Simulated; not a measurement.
One start relaxed at several levels (unnamed code in def2-TZVP; correlated levels with the program's default frozen cores; PBE unrestricted, r2SCAN unrestricted, B3LYP (VWN5) unrestricted, PBE0 unrestricted, CCSD(T) unrestricted): [BFH]+, multiplicity 1.

```xyz
3

B      0.0013    -0.0032     0.0107
F      1.1845     0.0439     0.0249
H     -1.1858    -0.0407    -0.0356
```
Charge +1, spin multiplicity 1.

CCSD(T) started from a stationary point reached with PBE0/def2-TZVP. Bonds are judged by distance (1.2 times the sum of covalent radii, 1.32 for bridging hydrogen, 1.5 where pieces are held stiffly; atoms across a flat four-ring of two O, N, S or halogen bridges, and doubly bridged s-block atoms, are not joined).

```tsv
level	first stationary point	lowering from it (kcal/mol)	final structure	point group	B–F bonds (Å)	B–H bonds (Å)	lowest mode (cm⁻¹)	rough cost (core-s, shared machine)
PBE	minimum	0.0	same bonds, linear	C∞v	1.223	1.187	712	20
r2SCAN	minimum	0.0	same bonds, linear	C∞v	1.216	1.178	735	20
B3LYP (VWN5)	minimum	0.0	same bonds, linear	C∞v	1.215	1.177	740	20
PBE0	minimum	0.0	same bonds, linear	C∞v	1.212	1.181	735	20
CCSD(T)	minimum	0.0	same bonds, linear	C∞v	1.218	1.179	740	300 (from a pre-relaxed start)
```

No other multiplicity that converged ends lower.
PBE, r2SCAN, B3LYP (VWN5), PBE0: At the end point <S²> = 0.00.
CCSD(T): At the end point <S²> of the reference = 0.00.
